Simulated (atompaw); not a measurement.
## Pseudopotential generation for tin (Sn): PAW (atompaw), PBE, scalar-relativistic.

Input for atompaw 4.2.0.5:

```
Sn 50
GGA-PBE scalarrelativistic loggrid 1500 logderivrange -9 5 351
5 5 4 0 0 0
5 1 2
0 0 0
c
c
c
c
v
c
c
v
v
c
v
2
2.35 2.05 2.10 1.70
y
0.1
n
n
y
-1.55
n
custom rrkj gramschmidtortho sinc
3 0.5 ultrasoft
2.35
2.35
1.20
1.50
1.60
2.35
PWSCFOUT
UPFDX 0.0125d0 UPFXMIN -7.d0 UPFZMESH 50.d0
END
```

Command:

```bash
atompaw < Sn.input > Sn.log
```

The program printed (summary file):

```
Completed calculations for Sn (AE)

 Exchange-correlation type: GGA, Perdew-Burke-Ernzerhof

 Radial integration grid is logarithmic
 r0 =   1.7396511E-04 h =   8.6982553E-03   n =      1500 rmax =   8.0000000E+01

 Scalar relativistic calculation

 AEatom converged in  32 iterations
   nz     =  50.00
   delta  =       8.103634612370E-17

 All Electron Orbital energies:
  n  l      occupancy      energy
  1  0      2.0000000E+00 -2.1325094E+03
  2  0      2.0000000E+00 -3.2193196E+02
  3  0      2.0000000E+00 -6.2124667E+01
  4  0      2.0000000E+00 -9.8437017E+00
  5  0      2.0000000E+00 -7.7535632E-01
  2  1      6.0000000E+00 -2.8899305E+02
  3  1      6.0000000E+00 -5.1361590E+01
  4  1      6.0000000E+00 -6.5928432E+00
  5  1      2.0000000E+00 -2.7152805E-01
  3  2      1.0000000E+01 -3.4795994E+01
  4  2      1.0000000E+01 -1.8991319E+00

 Total energy
   Total                    :   -12354.40467430889657

 ---
 Completed calculations for Sn (SC)

 Exchange-correlation type: GGA, Perdew-Burke-Ernzerhof

 Radial integration grid is logarithmic
 r0 =   1.7396511E-04 h =   8.6982553E-03   n =      1500 rmax =   8.0000000E+01

 Scalar relativistic calculation

 SCatom converged in   3 iterations
   nz     =  50.00
   delta  =       2.455483351357E-17

 Valence Electron Orbital energies:
  n  l      occupancy      energy
   5  0      2.0000000E+00 -7.7535632E-01
   4  1      6.0000000E+00 -6.5928432E+00
   5  1      2.0000000E+00 -2.7152805E-01
   4  2      1.0000000E+01 -1.8991319E+00

 Total energy
   Total                    :   -12354.40467430914941
   Valence                  :     -627.28562337194103

 PAW parameters:
       lmax =            2
         rc =    2.3611806159252438
        irc =         1095
   rc_shape =    2.0543893882413817
    rc_vloc =    2.1087083760710090
    rc_core =    1.7113770483216604
   Vloc: Non norm-conserving form with l= 3;e=   5.0000E-01
   Projector type: RRKJ pseudization + Gram-Schmidt ortho.
   Sinc^2 compensation charge shape zeroed at   2.0544E+00

 Number of basis functions     6
 No.   n  nodes  l      Energy         Cp coeff         Occ
  1    5    4    0   -0.7753563E+00  0.1000000E+01  0.2000000E+01
  2  999    5    0    0.1000000E+00  0.4189356E-02  0.0000000E+00
  3    4    2    1   -0.6592843E+01  0.1000000E+01  0.6000000E+01
  4    5    3    1   -0.2715281E+00  0.4459018E+00  0.2000000E+01
  5    4    1    2   -0.1899132E+01  0.1000000E+01  0.1000000E+02
  6  999    2    2   -0.1550000E+01  0.9825177E-01  0.0000000E+00

 Eigenvalues of overlap operator (in the basis of projectors):
    1        5.99545111E-02
    2        1.54846883E-01
    3        4.45052387E-01
    4        7.54000139E-01
    5        1.11168056E+01
    6        1.79359991E+01

 Orbital leakage outside PAW augmentation regions
   orb  is_core?  %out_of_sphere
   1 0    T           0.00
   2 0    T           0.00
   3 0    T           0.00
   4 0    T           0.01
   5 0    F          46.03
   2 1    T          -0.00
   3 1    T           0.00
   4 1    F           0.07
   5 1    F          73.50
   3 2    T           0.00
   4 2    F           1.80

 Summary of PAW energies
   Total valence energy     :   -627.27475817919787
   Smooth energy            :     57.93486330942390
   One center               :   -685.20962148862179
   Smooth kinetic           :    115.16704010703087
   Vloc energy              :    -36.27614178711929
   Smooth exch-corr         :    -27.31473239333452
   One-center xc            :   -302.21015461788835
```

Note: ghost state, extra bound levels that the all-electron valence spectrum of the same l lacks: d at -20.0 eV. A true bound ghost makes a file unfit for plane-wave use.

The run took about 6.6 s on one core of a shared server CPU.
